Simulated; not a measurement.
`Sc1ccc(C#Cc2ccc(C#Cc3ccccc3)cc2)cc1`. Charge 0, multiplicity 1. Geometry r2SCAN-D4/def2-SVP.

Cartesian coordinates in Å:
```
S -5.2277 2.8131 7.7783
C -4.2312 2.3378 6.4003
C -2.8282 2.4219 6.3988
C -2.1002 2.0294 5.2797
C -2.7480 1.5399 4.1251
C -2.0016 1.1337 2.9835
C -1.3591 0.7726 2.0051
C -0.6130 0.3504 0.8691
C -0.3177 1.2494 -0.1802
C 0.4106 0.8344 -1.2881
C 0.8728 -0.4968 -1.3918
C 1.6186 -0.9232 -2.5264
C 2.2610 -1.2907 -3.5018
C 3.0081 -1.7199 -4.6374
C 4.4171 -1.6270 -4.6471
C 5.1429 -2.0492 -5.7600
C 4.4834 -2.5691 -6.8788
C 3.0877 -2.6654 -6.8792
C 2.3520 -2.2463 -5.7716
C 0.5776 -1.3962 -0.3427
C -0.1503 -0.9808 0.7651
C -4.1583 1.4618 4.1370
C -4.8875 1.8527 5.2543
H -4.2102 3.1813 8.5865
H -2.2987 2.7968 7.2795
H -1.0095 2.0987 5.2900
H -0.6702 2.2815 -0.1102
H 0.6334 1.5380 -2.0941
H 4.9284 -1.2204 -3.7709
H 6.2340 -1.9717 -5.7540
H 5.0565 -2.8993 -7.7498
H 2.5668 -3.0714 -7.7511
H 1.2615 -2.3198 -5.7677
H 0.9300 -2.4283 -0.4130
H -0.3735 -1.6845 1.5710
H -4.6785 1.0857 3.2524
H -5.9790 1.7809 5.2401
```

Single mean-field runs in def2-TZVP are fitted with def2-universal-jkfit.

Problem. Estimate the orbital energies around the gap (eV) with PBE-D4/def2-SVP, PBE-D4/def2-TZVP, r2SCAN-D4/def2-TZVP, r2SCAN0-D4/def2-TZVP, CAM-B3LYP-D4/def2-TZVP.

Solution. 
```csv
orbital,PBE-D4/def2-SVP,PBE-D4/def2-TZVP,r2SCAN-D4/def2-TZVP,r2SCAN0-D4/def2-TZVP,CAM-B3LYP-D4/def2-TZVP
HOMO−9,-8.09,-8.16,-8.45,-9.68,-10.87
HOMO−8,-7.55,-7.61,-7.88,-9.04,-10.22
HOMO−7,-6.72,-6.79,-7.02,-8.15,-9.31
HOMO−6,-6.59,-6.67,-6.90,-8.02,-9.16
HOMO−5,-6.54,-6.64,-6.87,-7.84,-8.91
HOMO−4,-6.53,-6.61,-6.81,-7.77,-8.85
HOMO−3,-6.45,-6.51,-6.70,-7.65,-8.72
HOMO−2,-5.73,-5.79,-5.95,-6.86,-7.90
HOMO−1,-5.45,-5.52,-5.66,-6.54,-7.53
HOMO,-5.20,-5.30,-5.46,-6.35,-7.35
LUMO,-2.20,-2.29,-2.18,-1.50,-0.53
LUMO+1,-1.82,-1.94,-1.82,-1.09,-0.11
LUMO+2,-1.76,-1.88,-1.75,-1.00,-0.01
LUMO+3,-1.35,-1.52,-1.36,-0.54,0.48
LUMO+4,-1.27,-1.42,-1.25,-0.42,0.60
LUMO+5,-1.22,-1.36,-1.18,-0.35,0.66
```

Wall-clock times with 37 atoms in the input: PBE-D4/def2-TZVP single point, 11 s; PBE-D4/def2-SVP single point, 11 s; r2SCAN-D4/def2-TZVP single point, 12 s; CAM-B3LYP-D4/def2-TZVP single point, 12 s; r2SCAN0-D4/def2-TZVP single point, 13 s. They ran on one NVIDIA H100 GPU, with 2 threads of AMD EPYC 7R13. Launch command: `dft run in.yaml --threads 2 --pin off --events-out ev --progress --plain --max-ram 32768MiB --backend cuda --devices 0, --max-vram 18GiB`. This isn't a like-for-like benchmark. The hosts and some GPUs were shared, and the program was a development build.
